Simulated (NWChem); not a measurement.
```csv
,SMILES,formula,geometry optimised at
A,[CH3][Mg][SiH3],CH6MgSi,B3LYP/6-31G* (spherical d)
B,[OH][SnH3],SnH4O,PBE-D3(BJ)/def2-SVP
C,[NH2][GaH][F],GaNH3F,B3LYP/6-31G* (spherical d)
D,[OH][Sn]([OH])([Cl])[Cl],SnH2O2Cl2,PBE-D3(BJ)/def2-SVP
```

Rank by dipole moment, lowest first, as NWChem gives it at B3LYP/def2-SVP; def2 core potentials past Kr. Flexible species stand in one conformer each, which need not be the lowest.

A (1.29 D), B (1.81 D), D (2.06 D), C (2.76 D)
